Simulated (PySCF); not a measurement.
Cost against size for one kind of job: GIAO PBE0/pcSseg-1 NMR shielding, non-relativistic, gas phase (PySCF 2.14.0, density-fitted response routines); work: shieldings, charges and field gradients. Hardware: one thread of an Arm Neoverse N1, on a shared host. The host was shared with other jobs, so the times are rough.

```
        species (SMILES)  atoms  electrons  basis functions  SCF cycles  wall time
                     OBF      5         24               61          12      3.8 s
               C=C/C=C/C     13         38              125          13          ?
           C[As](C)[PH-]     11         68              134          12       23 s
C[O+]([AlH3-])CC(=O)[O-]     15         64              166          15       37 s
 CC#C[Si@@](N)(P)[SiH2]P     19         94              219          14       83 s
```

Q: Estimate the withheld figures.

A: `C=C/C=C/C`: 13 s.

Q: With all rows, how does the wall time grow with the number of basis functions N?

A: A straight line through log(time) against log(N) has slope 2.4 between N = 61 and 219, and the rows scatter about it by a factor of about 1.3 (standard error of the fit). This is a fit to these rows, whose iteration counts differ, not the method's formal scaling.

Q: Which species took longest, and how many times the shortest run?

A: `CC#C[Si@@](N)(P)[SiH2]P`, at 83 s: about 22 times the shortest (3.8 s).
